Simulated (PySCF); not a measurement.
## Structure from NMR data

Molecular formula: C6H9N3O. Simulated spectra:

$^{1}$H NMR (400 MHz, computed): δ 4.20 (s, 3H), 2.74 (s, 3H), 2.65 (s, 3H).

$^{13}$C{$^{1}$H} NMR (computed): δ 197.8 (C), 155.0 (C), 147.6 (C), 41.7 (CH3), 30.6 (CH3), 15.1 (CH3).

- PBE0/pcSseg-1 with gauge-including orbitals
- GFN2-xTB geometry
- program: PySCF 2.14
- in vacuum, rapidly exchanging positions averaged, one computed conformer, relativity neglected

Chemical shifts δ = σref − σ; TMS for $^{1}$H, $^{13}$C, all at this level.

Task: Which of these isomers gave the spectra?
A. COc1cnn(C2CC2)n1
B. C=Cn1nnc(C)c1OC
C. CC(=O)c1nn(C)nc1C

Result: C. 

Rings plus π bonds: 4 (1 ring in the answer). 6 carbon signals for 6 carbons: no two carbons are equivalent. Carbon types of the structure: 3 × C, 3 × CH3, which accounts for all hydrogens. δC 197.8: ketone carbonyl carbon; the double bond to the heteroatom, with no lone-pair donor beside it, deshields it most. δC 155.0, 147.6: substituted aromatic carbon next to a ring nitrogen. δC 41.7: methyl carbon bonded to N; deshielded by the electronegative neighbour. δC 30.6: methyl carbon α to a carbonyl; α to the electron-withdrawing carbonyl group. δC 15.1: methyl carbon on an aromatic ring; aliphatic region, no heteroatom directly attached.

The others: C=Cn1nnc(C)c1OC would give 5 signals for carbon-bound and other non-exchanging H, not 3; COc1cnn(C2CC2)n1 would give 5 carbon signals, not 6.

Shifts are as computed. Against solution values, carbons near 30 ppm lie about +3 ppm off and those near 130 ppm about +5 ppm. Of 1211 compounds with measured shifts, 218 miss one by over three times the rms of a fit or turn the order of signals round; such compounds aren't used in these exercises. No couplings were computed; multiplicities are counted from neighbouring protons, with m where these are inequivalent, close in shift, in a saturated or five-membered ring or joined by F or P, and br s for small geminal =CH2 splittings.

Cost: 3 timed runs behind this (PBE0/pcSseg-1 NMR shielding; inputs of 19 atoms) took 39 to 70 s of wall time each, on one thread of Arm Neoverse V1 (where recorded). Some hosts were shared, so the times are rough.
